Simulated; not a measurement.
```yaml
crystal:
  periodic: [false, false, false]
  atoms:
    - {symbol: C, position_ang: [-2.028932, 0.859033, 1.705357]}
    - {symbol: C, position_ang: [-1.093394, -0.032754, 0.892773]}
    - {symbol: C, position_ang: [-0.517111, -1.114192, 1.803554]}
    - {symbol: C, position_ang: [-0.119248, 0.843944, 0.089749]}
    - {symbol: O, position_ang: [-0.530083, 2.015145, -0.192863]}
    - {symbol: C, position_ang: [1.206121, 0.417511, -0.297282]}
    - {symbol: C, position_ang: [1.677760, -0.919959, -0.439462]}
    - {symbol: C, position_ang: [2.985944, -1.188927, -0.814918]}
    - {symbol: C, position_ang: [3.896026, -0.159164, -1.092811]}
    - {symbol: C, position_ang: [3.432753, 1.165308, -1.022374]}
    - {symbol: C, position_ang: [2.130066, 1.446871, -0.653258]}
    - {symbol: S, position_ang: [-2.173493, -0.965523, -0.299137]}
    - {symbol: C, position_ang: [-2.770253, 0.288749, -1.429692]}
    - {symbol: O, position_ang: [-1.333970, -1.892394, -1.074680]}
    - {symbol: O, position_ang: [-3.348406, -1.531879, 0.394651]}
    - {symbol: H, position_ang: [-2.349634, 1.715261, 1.099137]}
    - {symbol: H, position_ang: [-2.889711, 0.285343, 2.079131]}
    - {symbol: H, position_ang: [-1.465109, 1.263934, 2.560776]}
    - {symbol: H, position_ang: [-1.322511, -1.568190, 2.401589]}
    - {symbol: H, position_ang: [-0.009125, -1.914123, 1.256392]}
    - {symbol: H, position_ang: [0.214934, -0.648753, 2.480491]}
    - {symbol: H, position_ang: [0.977612, -1.748341, -0.346336]}
    - {symbol: H, position_ang: [3.298763, -2.233273, -0.926025]}
    - {symbol: H, position_ang: [4.924933, -0.381759, -1.388673]}
    - {symbol: H, position_ang: [4.111498, 1.990905, -1.263892]}
    - {symbol: H, position_ang: [1.758440, 2.472730, -0.609336]}
    - {symbol: H, position_ang: [-3.117817, -0.268615, -2.309432]}
    - {symbol: H, position_ang: [-3.598261, 0.821525, -0.947403]}
    - {symbol: H, position_ang: [-1.947803, 0.981580, -1.656046]}
basis:
  gaussian: {orbitals: def2-TZVP, initial_orbitals: start.molden}
total_charge: -1
magnetization: {spin_polarized: true, initial_magnetization: 1}
hamiltonian: {xc: pbe0, dispersion: d4}
scf: {omitted_lower_state_checks: [starts]}
output: {orbitals: {seedname: orbitals}}
```

The file start.molden holds the orbitals of an earlier run on this structure, at another level or in another basis.

```sh
$ dft run in.yaml --threads 4 --pin off --events-out ev --progress --plain --max-ram 6963MiB
```

Q: Does this run fit into the memory that it is given?

A: No. It has 555 basis functions, and the program plans for 10 GiB where 7 GiB are given.

Timing: the PBE0-D4/def2-TZVP single point behind this (29 atoms in its input) lasted 27 s of wall time on 4 threads of AMD EPYC 7R43. The host was shared, so the time is rough. The program was a development build.
